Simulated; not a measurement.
Effect of the nuclear size on the fermium ion Fm46+, [Kr] 4d10 4f8. All-electron calculation, Dirac Kohn-Sham, LDA (Slater exchange, Perdew-Wang correlation), spin-unpolarised, spherical densities, finite nucleus; open shells are shared between the two j in proportion to 2j + 1; Fermi nuclear charge, rms radius 5.89 fm. Program: a radial shooting solver on a logarithmic mesh with Libxc functionals. The rms radius is varied about that value; shifts are against it.

rms radius (fm)  total energy shift (eV)  density at nucleus (e/bohr^3)  1s1/2 shift (meV)  2s1/2 shift (meV)  4s1/2 shift (meV)  4p1/2 shift (meV)  4f7/2 shift (meV)  5s1/2 (empty) shift (meV)  5p1/2 (empty) shift (meV)
5.2261                              -168                      1.313e+07             -63300             -11700               -854              -99.4               18.3                       -323                      -39.2
5.6086                             -71.1                       1.25e+07             -26900              -4950               -362              -42.2               7.75                       -137                      -16.6
5.8852                                 0                      1.209e+07              0.000              0.000              0.000              0.000              0.000                      0.000                      0.000
6.1795                              76.8                      1.169e+07              29000               5350                391               45.7              -8.37                        148                       18.0
7.1505                               338                      1.056e+07             128000              23500               1720                202              -36.9                        651                       79.6

Slopes of the eigenvalues against <r^2> in GHz/fm^2, as finite differences over the two radii next to the reference (eigenvalue slopes, not the field-shift constants of lines): 1s1/2 2010000, 2s1/2 370000, 4s1/2 27100, 4p1/2 3160, 4f7/2 -579, 5s1/2 (empty) 10200, 5p1/2 (empty) 1250.

Run times: 5 timed runs behind this took 0.09 to 0.12 s of wall time each (median 0.09 s), on one thread (processor not recorded).
